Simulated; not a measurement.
A set of 12 reactions (group exchange), with CCSD(T)/CBS values in kJ/mol:

```json
{"reaction": "`CO[SiH](F)S[SiH2]F` + `C[SiH](F)F` → `F[SiH2]C[SiH](F)F` + `CO[SiH](F)S`", "ΔE": "63.4"}
{"reaction": "`F[SiH]1C[N]1[GeH3]` + `C[SiH2]F` → `F[SiH2][CH2][GeH3]` + `F[SiH]1CN1`", "ΔE": "32.0"}
{"reaction": "`NC(=O)[SiH3]` + `C#CC=C` → `C#CC(=C)[SiH3]` + `NC=O`", "ΔE": "-18.8"}
{"reaction": "`CC[SeH]` + `N=C(O)[SiH3]` → `N=C(O)[SiH2][SeH]` + `CC`", "ΔE": "-91.4"}
{"reaction": "`CC[SeH]` + `O[SiH](O)O` → `O[Si](O)(O)[SeH]` + `CC`", "ΔE": "-107.3"}
{"reaction": "`[OH][AlH][Cl]` + GeH₄ → `[Cl][AlH][GeH3]` + H₂O", "ΔE": "111.7"}
{"reaction": "`ClB(Cl)B(Cl)Cl` + `FC(F)(F)S` → `SB(Cl)Cl` + `FC(F)(F)B(Cl)Cl`", "ΔE": "-115.2"}
{"reaction": "`CBS[SiH2]C` + `C#CC` → `C#CC[SiH2]C` + `CBS`", "ΔE": "58.8"}
{"reaction": "`CN[SiH](Cl)OC` + `C/C(Cl)=C/F` → `C/C(F)=C(/C)Cl` + `CO[SiH](N)Cl`", "ΔE": "-62.9"}
{"reaction": "`FCB(Cl)O[SiH3]` + CH₄ → `CB(Cl)O[SiH3]` + `CF`", "ΔE": "-7.7"}
{"reaction": "`CB1[SiH2]C[SiH2]1` + `CCCS` → `CCCCS` + `B1[SiH2]C[SiH2]1`", "ΔE": "50.3"}
{"reaction": "`N[SiH](F)CCl` + `CBOC=O` → `CBO[SiH](N)F` + `O=CCCl`", "ΔE": "-98.4"}
```

Calculated with an electronic-structure code (gas phase, PBE0-D4/def2-TZVP geometries, no zero-point term in ΔE). CCSD(T)/CBS adds triple-zeta CCSD(T) − MP2 to the extrapolated MP2 energy (def2 sets, frozen cores). This one scheme is used for every species. Double bonds are as drawn, so ΔE can hold a change between cis and trans. Functionals use def2-TZVPP. B3LYP here is the variant with VWN-RPA as its local correlation; programs differ in this. For Ge, Se outer-core shells are correlated without core-valence functions, which leaves a few kJ/mol of doubt a bond. Scalar relativity is left out up to krypton. One conformer a species, not always the lowest.

(1) Give the mean, mean absolute and largest difference (level minus CCSD(T)/CBS, kJ/mol) for: PBE-D4, r2SCAN-D4, B3LYP-D4, ωB97X-V, ωB97M-V, B2PLYP, PBE, PBE0, MP2/def2-TZVPP, SCS-MP2/def2-TZVPP, CCSD/def2-TZVPP, CCSD(T)/def2-TZVPP, HF/def2-QZVPP, MP2/CBS(def2). (Best estimate.)

The largest T1 diagnostic in the set is 0.016, for `NC(=O)[SiH3]` (customary mark 0.02).

CCSD(T)/CBS is a level of theory with its own doubt, and the functionals carry their triple-zeta basis error, so these figures describe this set and don't rank the functionals.

## Answers

(1) The calculation gave: 
```csv
level,mean,mean absolute,largest
PBE-D4,2.2,5.5,18.7
r2SCAN-D4,1.6,4.0,9.4
B3LYP-D4,2.6,3.3,7.0
ωB97X-V,1.7,2.5,8.9
ωB97M-V,1.0,2.5,7.2
B2PLYP,2.1,3.0,11.0
PBE,2.3,4.9,18.0
PBE0,0.6,3.2,12.1
MP2/def2-TZVPP,0.3,3.3,10.4
SCS-MP2/def2-TZVPP,1.3,4.3,13.1
CCSD/def2-TZVPP,0.3,3.0,5.7
CCSD(T)/def2-TZVPP,0.7,2.4,4.3
HF/def2-QZVPP,1.7,6.9,20.2
MP2/CBS(def2),-0.4,3.4,-6.4
```

Wall-clock times of runs on species here (3 to 15 atoms): PBE-D4/def2-TZVPP single point (46 runs), 0.25 to 5 s each on 2 to 4 threads, plus one NVIDIA H100 GPU for 3 of the runs; wB97X-V/def2-TZVPP single point (46 runs), 0.5 to 14 s each on 2 to 4 threads, plus one NVIDIA H100 GPU for 3 of the runs; CCSD(T)/def2-QZVPP single point (7 runs), 1.4 s to 4.8 min each on 2 threads, plus one NVIDIA H100 GPU for one of the runs; PBE0-D4/def2-TZVP vibrational analysis (33 runs), 0.8 s to 4.7 min each on 2 to 4 threads. They ran on various AMD EPYC, Arm Neoverse and Intel Xeon processors (where recorded). Some hosts and some GPUs were shared, so the times are rough. The program was a development build.
